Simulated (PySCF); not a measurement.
Trends in electronic spectra. Computed, not measured: TDDFT CAM-B3LYP/def2-SVPD, vertical, gas phase, core orbitals frozen in the response in PySCF. Geometries: GFN2-xTB; one conformer of each isolated species. Triplets are in the Tamm–Dancoff approximation. Ions are computed without counter-ions or solvent.

Question: Rank by computed lowest triplet energy, lowest first.
A. `CO[SiH2]/C(C)=C\F`
B. `c1cc(cc[n+]1[O-])C#N`
C. `[SiH2]([PH3+])N=C`
D. `C1CC12C[SiH2]O[SiH2]2`
E. `C[C@H](CF)C(F)(F)F`
F. `C[C@@H](F)C(F)(F)CF`

Answer: B (2.35 eV), C (3.39 eV), A (4.22 eV), D (6.72 eV), F (8.81 eV), E (9.10 eV).

| SMILES | T1 (eV) | α (au) | HOMO (eV) | first f ≥ 0.01 (nm) | gap (eV) | S1 mainly |
| --- | --- | --- | --- | --- | --- | --- |
| N#Cc1cc[n+]([O-])cc1 | 2.35 | 91.1 | -8.32 | 271 | 6.78 | H-1→L (95%) |
| C=N[SiH2][PH3+] | 3.39 | 66.5 | -13.04 | 233 | 8.46 | H→L (94%) |
| CO[SiH2]/C(C)=C\F | 4.22 | 78.5 | -8.60 | 180 | 9.66 | H→L (56%) |
| C1CC12C[SiH2]O[SiH2]2 | 6.72 | 92.3 | -9.16 | 172 | 10.10 | H→L (82%) |
| C[C@@H](F)C(F)(F)CF | 8.81 | 52.6 | -11.00 | 134 | 12.30 | H→L+1 (53%) |
| C[C@H](CF)C(F)(F)F | 9.10 | 52.2 | -11.46 | 131 | 12.71 | H-1→L (30%) |

H and L stand for HOMO and LUMO.

- `N#Cc1cc[n+]([O-])cc1`: Löwdin shares by element: HOMO oxygen 41%, carbon 21% or more, nitrogen 12% or more (atoms not listed hold the other 27%); LUMO carbon 24% or more, nitrogen 19% or more, oxygen 16% (atoms not listed hold the other 41%).
- `C=N[SiH2][PH3+]`: Löwdin shares by element: HOMO nitrogen 54%, carbon 16%, silicon 8%, hydrogen 6% or more; LUMO carbon 36%, nitrogen 28%, silicon 12%, hydrogen 5% or more (atoms not listed hold the other 18%).
- `CO[SiH2]/C(C)=C\F`: Löwdin shares by element: HOMO carbon 69% or more, fluorine 13% (atoms not listed hold the other 18%); LUMO carbon 26% or more, silicon 26%, oxygen 8% (atoms not listed hold the other 40%).
- `C1CC12C[SiH2]O[SiH2]2`: Löwdin shares by element: HOMO carbon 64% (atoms not listed hold the other 36%); LUMO silicon 42%, oxygen 11%, hydrogen 8% or more (atoms not listed hold the other 40%).
- `C[C@@H](F)C(F)(F)CF`: Löwdin shares by element: HOMO carbon 43% or more, fluorine 12% or more (atoms not listed hold the other 45%); LUMO carbon 40% or more, hydrogen 7% or more (atoms not listed hold the other 53%).
- `C[C@H](CF)C(F)(F)F`: Löwdin shares by element: HOMO carbon 48% or more, fluorine 30% or more (atoms not listed hold the other 22%); LUMO carbon 47% (atoms not listed hold the other 53%).

Cost: 6 timed runs behind this (TDDFT CAM-B3LYP/def2-SVPD; inputs of 11 to 17 atoms) needed 13 s to 1.9 min of wall time each (median 88 s), on one thread of various Arm Neoverse and Intel Xeon processors (where recorded). Some hosts were shared, so the times are rough.
